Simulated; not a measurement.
The geometry has D3d symmetry (within 0.05 Å) and had no frequency check at the DFT level, so a distortion to lower symmetry isn't ruled out.

## Ge14H20 rod of 2 cages (charge 0, multiplicity 1)

All values below come from an electronic-structure code with PBE-D3(BJ)/def2-SVP.

```json
{
  "HOMO": "-6.09 eV",
  "dipole_moment": "0.00 D",
  "LUMO": "-1.50 eV",
  "HOMO–LUMO gap": "4.59 eV",
  "vertical ionisation energy (Delta-SCF)": "7.68 eV",
  "total_energy": "-29082.3511 Ha"
}
```

```xyz
34

Ge     2.1233    -0.6996    -0.6995
Ge     0.6999    -2.1233     0.6994
Ge     0.7008     0.7009    -2.1225
Ge     3.5402     0.7129     0.7147
Ge    -0.7128    -3.5403    -0.7144
Ge    -0.7119    -0.7113    -3.5411
Ge    -0.7008    -0.7009     2.1225
Ge    -0.6999     2.1233    -0.6994
Ge     2.1260     2.1262     2.1286
Ge    -2.1260    -2.1262    -2.1286
Ge    -2.1233     0.6996     0.6995
Ge     0.7119     0.7113     3.5411
Ge     0.7128     3.5403     0.7144
Ge    -3.5402    -0.7129    -0.7147
H      3.0103    -1.6083    -1.6087
H      1.6088    -3.0103     1.6083
H      1.6103     1.6102    -3.0086
H      4.4557    -0.1778     1.6057
H      4.4567     1.6041    -0.1748
H      0.1777    -4.4565    -1.6049
H     -1.6044    -4.4560     0.1755
H      0.1785    -1.6013    -4.4577
H     -1.6029     0.1797    -4.4563
H     -1.6103    -1.6102     3.0086
H     -1.6088     3.0103    -1.6083
H      3.0269     3.0273     3.0307
H     -3.0269    -3.0273    -3.0307
H     -3.0103     1.6083     1.6087
H     -0.1785     1.6013     4.4577
H      1.6029    -0.1797     4.4563
H     -0.1777     4.4565     1.6049
H      1.6044     4.4560    -0.1755
H     -4.4558     0.1778    -1.6057
H     -4.4567    -1.6041     0.1748
```
Charge 0, spin multiplicity 1.
